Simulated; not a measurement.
Species: Ac3+. Configuration: [Hg] 6p5 6f1 (not the ground configuration). Calculated with a radial shooting solver on a logarithmic mesh with Libxc functionals: scalar-relativistic Kohn-Sham, PBE, spin-unpolarised, spherical densities, finite nucleus; Fermi nuclear charge, rms radius 5.6697 fm.

Unscreened Slater integrals over Kohn-Sham orbitals (hartree).

F0(6f,6f): 0.18144
F2(6f,6f): 0.098391
F4(6f,6f): 0.067166
F6(6f,6f): 0.050415
F0(6f,6p): 0.22875
F2(6f,6p): 0.054334
G2(6f,6p): 0.0084620
G4(6f,6p): 0.0079001
F0(6f,6s): 0.23360
G3(6f,6s): 0.0088236
F0(6f,5d): 0.24561
F2(6f,5d): 0.036393
F4(6f,5d): 0.018110
G1(6f,5d): 0.030105
G3(6f,5d): 0.019345
G5(6f,5d): 0.014034
F0(6p,6p): 0.47867
F2(6p,6p): 0.26402
F0(6p,6s): 0.51705
G1(6p,6s): 0.32831
F0(6p,5d): 0.57926
F2(6p,5d): 0.19920
G1(6p,5d): 0.062864
G3(6p,5d): 0.059319
F0(6s,6s): 0.57208
F0(6s,5d): 0.67066
G2(6s,5d): 0.12207
F0(5d,5d): 0.93856
F2(5d,5d): 0.49816
F4(5d,5d): 0.33845

Derived for the open shells (J is the average intra-shell exchange parameter used in DFT+U). 6p: J = F2/5 = 0.05280 hartree. 6f: F4/F2 = 0.683, F6/F2 = 0.512, J = (286 F2 + 195 F4 + 250 F6)/6435 = 0.008367 hartree.

Run time: the run behind this needed 0.21 s of wall time on one thread (processor not recorded).
